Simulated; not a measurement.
`NC#C[SiH2][SiH3]` + `N[SiH2]O[SiH3]` → `N[SiH2]O[SiH2][SiH3]` + `NC#C[SiH3]`  (formal exchange of groups at the Si–Si bond)

Isolated molecules relaxed with PBE0-D4/def2-TZVP; ΔE leaves out vibrations. CCSD(T)/CBS is the MP2 limit (def2-TZVPP, def2-QZVPP) plus CCSD(T) − MP2 in def2-TZVPP, frozen cores. Functionals use def2-TZVPP. Each species was taken in one conformer, which may not be the lowest.

`NC#C[SiH2][SiH3]`:

Cartesian coordinates in Å:
```
N -1.241 -0.612 2.913
C -1.046 -0.286 1.635
C -0.883 -0.039 0.458
Si -0.553 0.318 -1.279
Si 1.752 0.129 -1.637
H -2.101 -0.296 3.332
H -0.442 -0.537 3.524
H -1.001 1.693 -1.634
H -1.277 -0.633 -2.166
H 2.215 -1.248 -1.314
H 2.490 1.091 -0.774
H 2.088 0.419 -3.059
```

`N[SiH2]O[SiH3]`:

Cartesian coordinates in Å:
```
N 1.331 1.613 -1.087
Si 1.061 0.190 -0.195
O -0.518 -0.116 0.124
Si -1.641 -1.091 0.791
H 1.138 1.656 -2.074
H 1.258 2.521 -0.657
H 1.589 -0.944 -0.992
H 1.763 0.338 1.104
H -1.419 -1.217 2.256
H -2.981 -0.503 0.548
H -1.582 -2.447 0.182
```

`N[SiH2]O[SiH2][SiH3]`:

Z-matrix (Å, degrees):
```
Si
O 1 1.640
N 1 1.704 2 114.4
H 1 1.482 2 106.9 3 119.6
H 1 1.482 2 107.0 3 -119.5
Si 2 1.637 1 142.8 3 1.6
H 3 1.005 1 123.6 2 85.3
H 3 1.005 1 123.4 2 -86.2
Si 6 2.347 2 112.6 1 -1.4
H 6 1.489 2 109.0 1 -122.6
H 6 1.489 2 109.1 1 119.9
H 9 1.489 6 111.9 2 61.4
H 9 1.491 6 108.5 2 -179.7
H 9 1.489 6 111.9 2 -60.8
```

`NC#C[SiH3]`:

```xyz
9

N    -0.364   -1.990   -1.359
C    -0.169   -0.899   -0.617
C    -0.031    0.115    0.034
Si    0.180    1.623    1.003
H     0.351   -2.201   -2.038
H    -0.709   -2.804   -0.874
H     1.518    2.209    0.731
H     0.077    1.310    2.452
H    -0.854    2.638    0.669
```

```json
{"level": "r2SCAN-D4", "ΔE (eV)": "0.02"}
{"level": "PBE0", "ΔE (eV)": "0.06"}
{"level": "MP2/def2-TZVPP", "ΔE (eV)": "0.06"}
{"level": "CCSD/def2-TZVPP", "ΔE (eV)": "0.05"}
{"level": "CCSD(T)/def2-TZVPP", "ΔE (eV)": "0.04"}
{"level": "MP2/def2-QZVPP", "ΔE (eV)": "0.06"}
{"level": "HF/CBS(def2)", "ΔE (eV)": "0.11"}
{"level": "CCSD/CBS(def2)", "ΔE (eV)": "0.05"}
```

What does CCSD(T)/CBS give? (Estimate.)

The calculation gave: +0.04 eV. The listed levels differ from it by -0.02, 0.02, 0.02, 0.01, 0.00, 0.02, 0.07, 0.01 eV.

Largest T1 diagnostic among the species: 0.013.

In def2-TZVPP, CCSD(T) changes the Hartree–Fock value by −0.06 eV (the triples alone add −0.01 eV) and MP2 changes it by −0.04 eV. The D4 term adds −0.07 eV with B3LYP and −0.04 eV with PBE0; it sums over pairs of atoms, weighted by their polarisabilities, and B3LYP, whose exchange is more repulsive, gets the larger term.

B3LYP here is the variant with VWN-RPA as its local correlation; programs differ in this.

CCSD(T)/CBS has its own doubt, a few kJ/mol and more with outer-core shells, so smaller differences from it don't rank the levels.

Wall-clock times of runs on species here (9 to 14 atoms): PBE0-D4/def2-TZVPP single point (4 runs), 2 to 3.3 s each on 2 to 4 threads, plus one NVIDIA H100 GPU for one of the runs; r2SCAN-D4/def2-TZVPP single point (4 runs), 2.8 to 5 s each on 2 to 4 threads, plus one NVIDIA H100 GPU for one of the runs; MP2/def2-QZVPP single point (4 runs), 5.5 to 23 s each on 2 to 4 threads, plus one NVIDIA H100 GPU for one of the runs; PBE0-D4/def2-TZVP relaxation (4 runs), 15 to 99 s each on 2 to 4 threads, plus one NVIDIA H100 GPU for one of the runs; CCSD(T)/def2-TZVPP single point (4 runs), 4.5 s to 2.6 min each on 2 to 4 threads, plus one NVIDIA H100 GPU for one of the runs; PBE0-D4/def2-TZVP vibrational analysis (3 runs), 83 s to 2.7 min each on 2 to 4 threads. They ran on AMD EPYC 7R13 or Arm Neoverse V1 (where recorded). Some hosts and some GPUs were shared, so the times are rough. The program was a development build.
